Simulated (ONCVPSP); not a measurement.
# Building the ONCV potential for I (Z = 53) (LDA (Perdew-Zunger), scalar-relativistic).

The input file (ONCVPSP 4.0.1):

```
# ATOM AND REFERENCE CONFIGURATION
# atsym  z   nc   nv     iexc    psfile
  I 53.00    7    4        3      upf
#
#   n    l    f
    1    0    2.00
    2    0    2.00
    2    1    6.00
    3    0    2.00
    3    1    6.00
    3    2   10.00
    4    0    2.00
    4    1    6.00
    4    2   10.00
    5    0    2.00
    5    1    3.00
#
# PSEUDOPOTENTIAL AND OPTIMIZATION
# lmax
    2
#
#   l,   rc,      ep,       ncon, nbas, qcut
    0    1.45    0.00    3    7    4.80
    1    1.25    0.00    3    7    9.40
    2    0.95    0.00    4    8   10.20
#
# LOCAL POTENTIAL
# lloc, lpopt,  rc(5),   dvloc0
    4    5    0.70    6.00
#
# VANDERBILT-KLEINMAN-BYLANDER PROJECTORs
# l, nproj, debl
    0    3    1.00
    1    2    0.50
    2    2    0.60
#
# MODEL CORE CHARGE
# icmod, fcfact, rcfact
    3    4.75    1.40
#
# LOG DERIVATIVE ANALYSIS
# epsh1, epsh2, depsh
   -7.00    5.00    0.04
#
# OUTPUT GRID
# rlmax, drl
    6.00    0.01
#
# TEST CONFIGURATIONS
# ncnf
    4
# nvcnf
#   n    l    f
    4
    4    1    6.00
    4    2   10.00
    5    0    2.00
    5    1    5.00
#
    4
    4    1    6.00
    4    2   10.00
    5    0    2.00
    5    1    4.00
#
    4
    4    1    6.00
    4    2   10.00
    5    0    2.00
    5    1    2.00
#
    4
    4    1    6.00
    4    2   10.00
    5    0    1.00
    5    1    5.00
#
```

Command:

```bash
oncvpsp.x < I.dat > I.out
```

Output (shortened: citation, most of the input echo, consistency checks and plot data are left out):

```
[... start of the log left out ...]
    4    0    2.00    -7.3719965E+00
    4    1    6.00    -5.4299640E+00
    4    2   10.00    -2.5968295E+00
    5    0    2.00    -1.3348313E+00
    5    1    3.00    -9.0876355E-01

Reference configufation results
  iterations    25
  all-electron total energy (Ha)   -7.10945976D+03

Begin loop to  construct optimized pseudo wave functions
and semi-local pseudopoentials for all angular momenta

WARNING wellstate: negative energy specified for n= 6 l=  0
WARNING scattering state with energy  0.25000000
WARNING will be used for the first projector

   Wellstate for l =  0  n =  7
     eigenvalue =   0.2500
     asymptotic potential =   0.7500
     half-point radius =  5.7244

   Wellstate for l =  0  n =  7
     eigenvalue =   1.2500
     asymptotic potential =   1.7500
     half-point radius =  3.4488

Calculating optimized projector #   1

 for l=   0

    Fraction of norm inside rc  0.238366
    Optimizing pswf for qcut=   4.81 a_B^-1,  ecut=  11.56 Ha
    Residual kinetic energy error=  9.80D-04 Ha
 ERROR pspot:  first pseudo wave function has node,          program will stop
 ERROR pspot: try changing psp parameters for this l
```

The run stopped because the optimised pseudo-wave of the first projector has a node, so the radial equation cannot be inverted for a potential.

The run took about 0.38 s on one core of a shared server CPU.
